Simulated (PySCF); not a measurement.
Bonds (- single, = double, # triple, : aromatic): C1-O2 1.402 Å, O2-B3 1.360 Å, B3-O4 1.356 Å, B3-P5 1.944 Å. C1 carries H6, H7, H8; O4 carries H9; P5 carries H10, H11.

Geometry: PBE0-D3(BJ)/def2-SVP; GIAO shifts from PySCF 2.14.0 with density-fitted response routines, gas phase, non-relativistic, averaged over equivalent atoms.

At PBE0/6-31G (61 basis functions, 4.8 s wall time on 1 thread of an Arm Neoverse V1, shared host):
```csv
atoms,δ (ppm)
C1,51.9
O4,115.0
O2,108.4
B3,30.7
P5,-272.6
H9,4.20
H6/H7/H8,3.78
H10/H11,1.81
```

References, each an isolated molecule treated in the same way: ¹³C (σref 199.54), ¹H (σref 32.61) vs TMS; H2O for ¹⁷O (σref 318.49); ¹¹B (σref 113.16) against BF3·OEt2; ³¹P (σref 364.31) vs H3PO4.

**Question.** Predict the values at HF/pcSseg-2 on the same geometry.

**Answer.** 
```tsv
atoms	δ at HF/pcSseg-2	change
C1	50.8	-1.1
O4	102.6	-12.4
O2	83.8	-24.6
B3	37.1	+6.4
P5	-241.6	+31.0
H9	3.87	-0.33
H6/H7/H8	3.36	-0.42
H10/H11	1.90	+0.09
```

δ = σ(ref) − σ, references computed at the same level: ¹³C (σref 191.47), ¹H (σref 31.68) against TMS; ¹⁷O (σref 326.33) vs H2O; ¹¹B (σref 114.51) vs BF3·OEt2; H3PO4 for ³¹P (σref 343.96).

The largest change is at P5 (phosphorus bonded to B, 2 H). Cost: 271 basis functions, 17 s wall time on 1 thread of an Arm Neoverse V1, shared host.

Experimental scales use liquid or dissolved standards, which lie at an offset from isolated H2O (liquid H2O: subtract about 36 ppm) and H3PO4.
